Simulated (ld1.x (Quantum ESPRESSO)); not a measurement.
# PBE TM dataset for B (Z = 5), scalar-relativistic all-electron reference.

The input file (ld1.x (Quantum ESPRESSO) 7.5):

```
&input
   title='B', zed=5., rel=1, dft='PBE', iswitch=3,
   config='[He] 2s1.5 2p1.5 3d-2',
   nld=3, rlderiv=4.50, eminld=-3.0, emaxld=5.0, deld=0.02
 /
 &inputp
   pseudotype=2, tm=.true., lloc=0,
   nlcc=.false.,
   file_pseudopw='B.UPF', file_wfcaegen='ae.wfc', file_wfcncgen='nc.wfc', file_beta='beta', file_chi='chi'
 /
3
2P  2  1   1.50   0.00  3.95  3.95  0.0
3D  3  2  -2.00  -0.15  4.15  4.15  0.0
2S  1  0   1.50   0.00  1.20  1.20  0.0
 &test
   configts(1)='2s1.5 2p1.5'
 /
```

Command:

```bash
ld1.x < B.in > B.out
```

The program printed (shortened: banner, matrices, multipoles, cross overlaps and the repeated all-electron block are left out):

```
Program LD1 v.7.5
     --------------------------- All-electron run ----------------------------

     B
     scalar relativistic calculation

     atomic number is  5.00
     dft =PBE   lsd =0 sic =0 latt =0  beta=0.20 tr2=1.0E-14
     Exchange-correlation= PBE
                           (   1   4   3   4   0   0   0)
     mesh =1059 r(mesh) = 101.04461 a.u. xmin = -7.00 dx = 0.01250
     1 Ry =  13.60569312 eV, c = 137.03599908

     n l     nl                  e(Ry)          e(Ha)          e(eV)
     1 0     1S 1( 2.00)       -13.3169        -6.6584      -181.1851
     2 0     2S 1( 1.50)        -0.7125        -0.3563        -9.6943
     2 1     2P 1( 1.50)        -0.2824        -0.1412        -3.8428

     final scf error:  2.9E-15 reached in  28 iterations

     Etot =     -48.991911 Ry,     -24.495955 Ha,    -666.568907 eV

     Ekin =      48.824168 Ry,      24.412084 Ha,     664.286650 eV
     Encl =    -113.237744 Ry,     -56.618872 Ha,   -1540.677999 eV
     Eh   =      22.969060 Ry,      11.484530 Ha,     312.509987 eV
     Exc  =      -7.547395 Ry,      -3.773698 Ha,    -102.687545 eV

     normalization and overlap integrals

     s(1S/1S) =  1.000000  <r> =   0.3292  <r2> =    0.1473  r(max) =   0.2103
     s(2S/2S) =  1.000000  <r> =   1.9443  <r2> =    4.5598  r(max) =   1.5152
     s(2P/2P) =  1.000000  <r> =   2.2730  <r2> =    6.7005  r(max) =   1.5731

     ------------------------ End of All-electron run ------------------------

     --------------------- Generating NC pseudopotential ---------------------

      Generating local pot.: lloc=0, matching radius rcloc =   1.2000

      Wfc   2P  rcut= 3.918  Using Troullier-Martins method

      Wfc   3D  rcut= 4.119  Using Troullier-Martins method

     ------------------- End of pseudopotential generation -------------------

     Computing logarithmic derivative in   4.52371
     Computing logarithmic derivative in   4.52371
     Computing the partial wave expansion
       no projector for channel:   0
     R is outside the sphere for l=    1 j= 0.00
     R is outside the sphere for l=    2 j= 0.00

     ---------------------- Testing the pseudopotential ----------------------

     B
     scalar relativistic calculation

     atomic number is  5.00   valence charge is  3.00
     dft =PBE   lsd =0 sic =0 latt =0  beta=0.20 tr2=1.0E-14
     mesh =1059 r(mesh) = 101.04461 xmin = -7.00 dx = 0.01250

     n l     nl             e AE (Ry)        e PS (Ry)    De AE-PS (Ry)
     1 0     2S   1( 1.50)       -0.71252       -0.71252        0.00000
     2 1     2P   1( 1.50)       -0.28244       -0.28244        0.00000

     eps = 7.6E-15  iter = 21

     Etot =     -48.991911 Ry,     -24.495955 Ha,    -666.568907 eV
     Etotps =    -4.864419 Ry,      -2.432210 Ha,     -66.183792 eV

     Ekin =       2.542733 Ry,       1.271366 Ha,      34.595641 eV
     Encl =      -9.192521 Ry,      -4.596261 Ha,    -125.070622 eV
     Ehrt =       3.819237 Ry,       1.909618 Ha,      51.963366 eV
     Ecxc =      -1.548097 Ry,      -0.774049 Ha,     -21.062935 eV
     Epseu=      -0.485770 Ry,      -0.242885 Ha,      -6.609243 eV

     ---------------------- End of pseudopotential test ----------------------
```

Generation and configuration tests took about 0.73 s on one core of a shared server CPU.

Transferability test of the new file with ld1.x, input:

```
&input
   title='B', zed=5., rel=1, dft='PBE', iswitch=2,
   config='[He] 2s1.5 2p1.5 3d-2'
 /
 &test
   file_pseudo='B.UPF', nconf=8,
   configts(1)='2s1.5 2p1.5',
   configts(2)='2s2 2p1',
   configts(3)='2s2 2p0',
   configts(4)='2s1 2p0',
   configts(5)='2s1 2p1',
   configts(6)='2s0 2p3',
   configts(7)='2s1 2p2',
   configts(8)='2s2 2p0.5'
 /
```

```bash
ld1.x < B.test.in > B.test.out
```

Pseudopotential blocks of its output, shortened (energy terms left out; the distinct warnings before each block abridged to one line each):

```
     ---------------------- Testing the pseudopotential ----------------------

     n l     nl             e AE (Ry)        e PS (Ry)    De AE-PS (Ry)
     1 0     2S   1( 1.50)       -0.71252       -0.71252        0.00000
     2 1     2P   1( 1.50)       -0.28244       -0.28244        0.00000

     eps = 7.7E-15  iter = 21

     Etot =     -48.991911 Ry,     -24.495955 Ha,    -666.568907 eV
     Etotps =    -4.864419 Ry,      -2.432210 Ha,     -66.183792 eV

     ---------------------- End of pseudopotential test ----------------------

          ---------------------- Testing the pseudopotential ----------------------

     n l     nl             e AE (Ry)        e PS (Ry)    De AE-PS (Ry)
     1 0     2S   1( 2.00)       -0.69405       -0.68714       -0.00691  !
     2 1     2P   1( 1.00)       -0.26511       -0.26100       -0.00410

     eps = 7.6E-15  iter = 18

     Etot =     -49.206684 Ry,     -24.603342 Ha,    -669.491038 eV
     Etotps =    -5.078499 Ry,      -2.539249 Ha,     -69.096494 eV
     dEtot_ae =      -0.214773 Ry
     dEtot_ps =      -0.214080 Ry,   Delta E=      -0.000693 Ry

     ---------------------- End of pseudopotential test ----------------------

          Warning: n=2, l=1 expected 0 nodes, found 1
     ---------------------- Testing the pseudopotential ----------------------

     n l     nl             e AE (Ry)        e PS (Ry)    De AE-PS (Ry)
     1 0     2S   1( 2.00)       -1.43403       -1.39899       -0.03504  !
     2 1     2P   1( 0.00)       -0.98227       -0.92859       -0.05368  !

     eps = 9.7E-15  iter = 20

     Etot =     -48.602552 Ry,     -24.301276 Ha,    -661.271411 eV
     Etotps =    -4.496695 Ry,      -2.248348 Ha,     -61.180656 eV
     dEtot_ae =       0.389359 Ry
     dEtot_ps =       0.367724 Ry,   Delta E=       0.021635 Ry

     ---------------------- End of pseudopotential test ----------------------

          ---------------------- Testing the pseudopotential ----------------------

     n l     nl             e AE (Ry)        e PS (Ry)    De AE-PS (Ry)
     1 0     2S   1( 1.00)       -2.31339       -2.26285       -0.05054  !
     2 1     2P   1( 0.00)       -1.87356       -1.74490       -0.12866  !

     eps = 1.8E-16  iter =  9

     Etot =     -46.734041 Ry,     -23.367020 Ha,    -635.849013 eV
     Etotps =    -2.670404 Ry,      -1.335202 Ha,     -36.332703 eV
     dEtot_ae =       2.257870 Ry
     dEtot_ps =       2.194015 Ry,   Delta E=       0.063856 Ry

     ---------------------- End of pseudopotential test ----------------------

          ---------------------- Testing the pseudopotential ----------------------

     n l     nl             e AE (Ry)        e PS (Ry)    De AE-PS (Ry)
     1 0     2S   1( 1.00)       -1.43999       -1.44464        0.00465
     2 1     2P   1( 1.00)       -0.98910       -0.97165       -0.01745  !

     eps = 5.8E-15  iter = 27

     Etot =     -48.151191 Ry,     -24.075596 Ha,    -655.130332 eV
     Etotps =    -4.024842 Ry,      -2.012421 Ha,     -54.760770 eV
     dEtot_ae =       0.840720 Ry
     dEtot_ps =       0.839577 Ry,   Delta E=       0.001143 Ry

     ---------------------- End of pseudopotential test ----------------------

          ---------------------- Testing the pseudopotential ----------------------

     n l     nl             e AE (Ry)        e PS (Ry)    De AE-PS (Ry)
     1 0     2S   1( 0.00)       -0.75829       -0.77823        0.01994  !
     2 1     2P   1( 3.00)       -0.32646       -0.33843        0.01197  !

     eps = 1.3E-15  iter = 11

     Etot =     -48.345216 Ry,     -24.172608 Ha,    -657.770177 eV
     Etotps =    -4.211871 Ry,      -2.105936 Ha,     -57.305431 eV
     dEtot_ae =       0.646695 Ry
     dEtot_ps =       0.652548 Ry,   Delta E=      -0.005853 Ry

     ---------------------- End of pseudopotential test ----------------------

          ---------------------- Testing the pseudopotential ----------------------

     n l     nl             e AE (Ry)        e PS (Ry)    De AE-PS (Ry)
     1 0     2S   1( 1.00)       -0.72916       -0.73581        0.00665  !
     2 1     2P   1( 2.00)       -0.29827       -0.30234        0.00408

     eps = 4.8E-15  iter = 21

     Etot =     -48.776654 Ry,     -24.388327 Ha,    -663.640180 eV
     Etotps =    -4.648514 Ry,      -2.324257 Ha,     -63.246254 eV
     dEtot_ae =       0.215257 Ry
     dEtot_ps =       0.215905 Ry,   Delta E=      -0.000648 Ry

     ---------------------- End of pseudopotential test ----------------------

          ---------------------- Testing the pseudopotential ----------------------

     n l     nl             e AE (Ry)        e PS (Ry)    De AE-PS (Ry)
     1 0     2S   1( 2.00)       -1.03851       -1.02362       -0.01490  !
     2 1     2P   1( 0.50)       -0.59442       -0.57536       -0.01906  !

     eps = 8.5E-15  iter = 10

     Etot =     -48.994466 Ry,     -24.497233 Ha,    -666.603665 eV
     Etotps =    -4.871407 Ry,      -2.435704 Ha,     -66.278870 eV
     dEtot_ae =      -0.002555 Ry
     dEtot_ps =      -0.006988 Ry,   Delta E=       0.004433 Ry

     ---------------------- End of pseudopotential test ----------------------
```
